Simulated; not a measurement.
Reactions of CH₈BNO₂Si (`COB(N)O[SiH3]`).

Gas-phase electronic energies from the program, PBE0-D4/def2-TZVP geometries. CBS: MP2 limit from def2 TZ/QZ plus the TZ coupled-cluster correction, frozen cores. This one scheme is used for every species. Functionals use def2-TZVPP. Elements past krypton have def2 core potentials. For Br, Ge, In outer-core shells are correlated without core-valence functions, which leaves a few kJ/mol of doubt a bond. Scalar relativity is left out up to krypton. One conformer a species, not always the lowest.

```
                                                                             reaction  PBE0-D4 (kJ/mol)  ωB97X-V (kJ/mol)
                    `COB(N)O[SiH3]` + `C#[C][GeH3]` → `[SiH3]C#[C][GeH3]` + `COB(N)O`                43                53
                                                `COB(N)O[SiH3]` → `NBO[SiH3]` + `C=O`               228               221
                                  `COB(N)O[SiH3]` + `CCBO` → `CCBO[SiH3]` + `COB(N)O`                 5                 4
            `COB(N)O[SiH3]` + `[F][Al]([F])[F]` → `COB(N)F` + `[F][Al]([F])[O][SiH3]`                -3                -4
`COB(N)O[SiH3]` + `[OH][Al]([SiH3])[Cl]` → `COB(N)[SiH3]` + `[OH][Al]([Cl])[O][SiH3]`                 1                -5
                            `COB(N)O[SiH3]` + `CN1CSC1` → `[SiH3]N1CSC1` + `COB(N)OC`                84                85
                                        `COB(N)O[SiH3]` + H–F → `COB(F)O[SiH3]` + NH₃               -46               -52
                                          `COB(N)O[SiH3]` + H₂O → `COB(N)O` + silanol                 4                 3
                                          `COB(N)O[SiH3]` + H₂S → `COB(N)S` + silanol                59                65
  `COB(N)O[SiH3]` + `[CH3][In]([NH2])[Br]` → `COB(N)Br` + `[CH3][In]([NH2])[O][SiH3]`               129               126
```

(1) Give the CCSD(T)/CBS values in the same order. (Estimate.)

Largest T1 diagnostic: 0.015, for `C=O`.

Results:

(1) The program gave: 52, 218, 4, 0, -8, 90, -47, 7, 65, 120 kJ/mol.

Wall times of runs on species here (2 to 14 atoms): PBE0-D4/def2-TZVPP single point (27 runs), 0.15 to 5.5 s each on 2 to 8 threads, plus one NVIDIA H100 GPU for 2 of the runs; PBE0-D4/def2-TZVP vibrational analysis (20 runs), 0.8 s to 4 min each on 2 to 8 threads, plus one NVIDIA H100 GPU for one of the runs. They ran on various AMD EPYC, Arm Neoverse and Intel Xeon processors (where recorded). Some hosts and some GPUs were shared, so the times are rough. The program was a development build.
